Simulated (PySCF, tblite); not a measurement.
Isomers of C8H9F, one GFN2-xTB conformer each. Single-point energies are computed at PBE0/pcSseg-1 (PySCF, gas phase, no added dispersion term), electronic only.

Task: Rank them by PBE0/pcSseg-1 energy, lowest first (kJ/mol).
A. `[CH:1]#[C:2][C@@H:3]1[C:4]([F:5])=[CH:6][C@@H:7]1[CH2:8][CH3:9]` with C6–C7–C8–C9 75°
B. `[F:1][CH2:2]/[CH:3]=[CH:4]\[C:5]#[C:6][CH:7]1[CH2:8][CH2:9]1` with F1–C2–C3–C4 -145°
C. `[CH:1]#[C:2][C@@H:3]1[CH:4]=[CH:5][CH2:6][CH2:7][C@H:8]1[F:9]` with C2–C3–C4–C5 -133°, C4–C5–C6–C7 -18°, C5–C6–C7–C8 50°, C6–C7–C8–F9 176°
D. `[CH:1]#[C:2][CH2:3]/[C:4](=[CH:5]/[F:6])[CH2:7][CH:8]=[CH2:9]` with C2–C3–C4–C5 -108°, C3–C4–C7–C8 73°, C4–C7–C8–C9 -118°
E. `[CH:1]#[C:2][C@@H:3]1[CH2:4][C:5]([F:6])=[CH:7][C@@H:8]1[CH3:9]` with C2–C3–C4–C5 -144°, C3–C4–C5–F6 -169°, C5–C7–C8–C9 107°, C2–C3–C8–C7 144°
F. `[CH:1]#[C:2][C@@H:3]1[C:4]([CH2:5][F:6])=[CH:7][C@@H:8]1[CH3:9]` with C3–C4–C5–F6 64°

Result: C (0.0), E (12.6), B (86.0), D (103.7), A (107.3), F (111.4).

As drawn, the highest has a four-membered ring, which the lowest lacks. Neighbours about 10 kJ/mol apart or less (C#CC/C(=C/F)CC=C and C#C[C@@H]1C(F)=C[C@@H]1CC; C#C[C@@H]1C(F)=C[C@@H]1CC and C#C[C@@H]1C(CF)=C[C@@H]1C) can change places with a better method, another conformer or zero-point energy. GFN2-xTB itself gives, in the same order: 0.0, 0.3, 79.7, 124.0, 96.2, 98.9. Both levels put the same isomer lowest; measured from each level's own lowest isomer, the values differ by up to 20.3 kJ/mol (C#CC/C(=C/F)CC=C: 124.0 against 103.7).

Task: Which frontier levels, dipoles and rotational constants go with these structures?

Result: 
```tsv
SMILES	HOMO (eV, PBE0/pcSseg-1)	LUMO (eV)	dipole (D)	A, B, C (MHz)
C#C[C@@H]1C=CCC[C@H]1F	-7.44	0.12	2.17	2378, 1481, 992.8
C#C[C@@H]1CC(F)=C[C@@H]1C	-7.09	0.54	1.20	2989, 1177, 934.1
FC/C=C\C#CC1CC1	-6.61	-0.85	2.45	3051, 682.8, 590.1
C#CC/C(=C/F)CC=C	-7.28	-0.13	1.17	1535, 1362, 814.6
C#C[C@@H]1C(F)=C[C@@H]1CC	-7.39	0.31	1.74	2131, 1325, 902.6
C#C[C@@H]1C(CF)=C[C@@H]1C	-7.54	-0.24	2.05	2367, 1240, 906.6
```

Task: What happens when harmonic zero-point energies from GFN2-xTB frequencies are added?

Result: 
```csv
SMILES,ZPE (kJ/mol),electronic (kJ/mol),with ZPE (kJ/mol)
C#C[C@@H]1C=CCC[C@H]1F,377.4,0.0,0.0
C#C[C@@H]1CC(F)=C[C@@H]1C,376.2,12.6,11.4
FC/C=C\C#CC1CC1,372.0,86.0,80.6
C#CC/C(=C/F)CC=C,367.3,103.7,93.6
C#C[C@@H]1C(F)=C[C@@H]1CC,373.7,107.3,103.6
C#C[C@@H]1C(CF)=C[C@@H]1C,371.4,111.4,105.3
```

The zero-point energies span 10.1 kJ/mol. The order is unchanged.

Wall times with 18 atoms in the input: PBE0/pcSseg-1 NMR shielding in PySCF (6 runs), 32 to 71 s each. They ran on one thread of Arm Neoverse N1 or Arm Neoverse V2. The times give a sense of scale. The hosts were shared, so the times are rough.
